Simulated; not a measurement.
**A barrier at the coupled-cluster level**

Start structure (SiNH8OF, closed shell), relaxed at PBE0-D4/def2-TZVP:

```csv
atom,x (Å),y (Å),z (Å)
Si1,-0.1279,1.6822,-1.0814
H2,-1.2977,1.1222,-0.3261
H3,-0.3831,1.4143,-2.5229
H4,-0.0907,3.1446,-0.8411
O5,1.2828,1.0626,-0.5437
H6,0.5450,-1.6123,0.2312
F7,1.1906,-1.6364,-0.5224
H8,-1.0007,-0.5602,1.1245
N9,-0.4568,-1.3824,1.3668
H10,1.4151,0.1039,-0.6477
H11,0.0222,-1.1886,2.2384
H12,-1.0987,-2.1498,1.5244
```

The step: SiH₄O ([OH][SiH3]) + NH₃ + HF → SiH₃OF ([OH][SiH2][F]) + NH₃ + H₂; bonds formed: Si1–F7, H2–H8, H6–N9; bonds broken: Si1–H2, H6–F7, H8–N9. Basis: def2-TZVPP and def2-QZVPP; cores frozen in the correlated methods. Extrapolation: Hartree–Fock as exp(−7.88 √X), correlation as X^−2.97. Energies below are by CCSD(T) at an estimated basis limit (MP2 extrapolated from triple and quadruple zeta, plus CCSD(T) − MP2 in triple zeta).

Q: What are the electronic barrier and the energy of the step, from the start structure to the end structure? (An estimate is asked for; the value comes from the calculation.)

A: The calculation gives: Barrier 111.3 kJ/mol; step energy -71.7 kJ/mol (downhill); reverse barrier, their difference, 183.0 kJ/mol. Barrier and step energy count from the start structure, the reverse barrier from the end structure.

The saddle point: One imaginary mode of 439i cm⁻¹.
```csv
pair,start (Å),saddle (Å),end (Å)
Si1–F7,3.61,1.76,1.61
H2–H8,2.24,1.13,0.75
H6–N9,1.53,1.03,1.01
Si1–H2,1.50,1.65,3.99
H6–F7,0.99,1.83,2.52
H8–N9,1.02,1.18,2.78
```

Zero-point energy (harmonic, PBE0-D4): ZPE is 234.9 kJ/mol at the start and 232.5 kJ/mol at the saddle, so the barrier goes from 111.3 to 108.8 kJ/mol.

No T1 diagnostic of these runs exceeds 0.012.

Labels in which every atom is bracketed show which atoms are joined, not bond orders.

For scale, one of the runs: CCSD(T)/def2-TZVPP, 247 basis functions, launched by `dft run in.yaml --threads 4 --pin off --events-out ev --progress --plain --max-ram 9574MiB`. Time: 110 s of wall clock on 4 CPU threads of an Arm Neoverse V2; the host was shared. Peak host memory: 5.2 GiB.
